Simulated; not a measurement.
Values are calculated unless marked as measured or tabulated.
All-electron atom: Gd XX in [Kr] 4d9. Code: a radial shooting solver on a logarithmic mesh with Libxc functionals. Model: scalar-relativistic Kohn-Sham, LDA (Slater exchange, VWN5 correlation), spin-unpolarised, spherical densities, point nucleus.

Unscreened Slater integrals over Kohn-Sham orbitals (hartree). Empty in this configuration: 4f.

| integral | value |
|---|---|
| F0(4d,4d) | 1.5573 |
| F2(4d,4d) | 0.79806 |
| F4(4d,4d) | 0.53991 |
| F0(4d,4p) | 1.5850 |
| F2(4d,4p) | 0.81847 |
| G1(4d,4p) | 1.0331 |
| G3(4d,4p) | 0.65449 |
| F0(4d,4s) | 1.6158 |
| G2(4d,4s) | 0.81108 |
| F0(4d,3d) | 2.0255 |
| F2(4d,3d) | 0.53950 |
| F4(4d,3d) | 0.26184 |
| G0(4d,3d) | 0.17201 |
| G2(4d,3d) | 0.21301 |
| G4(4d,3d) | 0.16617 |
| F0(4d,4f) | 1.5434 |
| F2(4d,4f) | 0.77982 |
| F4(4d,4f) | 0.50941 |
| G1(4d,4f) | 0.87433 |
| G3(4d,4f) | 0.57887 |
| G5(4d,4f) | 0.41831 |
| F0(4p,4p) | 1.6170 |
| F2(4p,4p) | 0.84908 |
| F0(4p,4s) | 1.6494 |
| G1(4p,4s) | 1.1220 |
| F0(4p,3d) | 2.0681 |
| F2(4p,3d) | 0.55287 |
| G1(4p,3d) | 0.17724 |
| G3(4p,3d) | 0.17692 |
| F0(4p,4f) | 1.5733 |
| F2(4p,4f) | 0.80724 |
| G2(4p,4f) | 0.69452 |
| G4(4p,4f) | 0.49399 |
| F0(4s,4s) | 1.6847 |
| F0(4s,3d) | 2.1314 |
| G2(4s,3d) | 0.18677 |
| F0(4s,4f) | 1.6061 |
| G3(4s,4f) | 0.59382 |
| F0(3d,3d) | 4.1086 |
| F2(3d,3d) | 2.0826 |
| F4(3d,3d) | 1.3371 |
| F0(3d,4f) | 1.9721 |
| F2(3d,4f) | 0.55087 |
| F4(3d,4f) | 0.27607 |
| G1(3d,4f) | 0.44061 |
| G3(3d,4f) | 0.25960 |
| G5(3d,4f) | 0.17971 |
| F0(4f,4f) | 1.5483 |
| F2(4f,4f) | 0.80653 |
| F4(4f,4f) | 0.52285 |
| F6(4f,4f) | 0.38140 |

Derived for the open shells (J is the average intra-shell exchange parameter used in DFT+U). 4d: Racah B = F2/49 - 5 F4/441 = 0.01017 hartree, C = 35 F4/441 = 0.04285 hartree, C/B = 4.22, F4/F2 = 0.677, J = (F2 + F4)/14 = 0.09557 hartree.

Time and hardware: the calculation behind this took 0.11 s of wall time on one thread of Arm Neoverse V2. The host was shared with other jobs, which can slow a run.
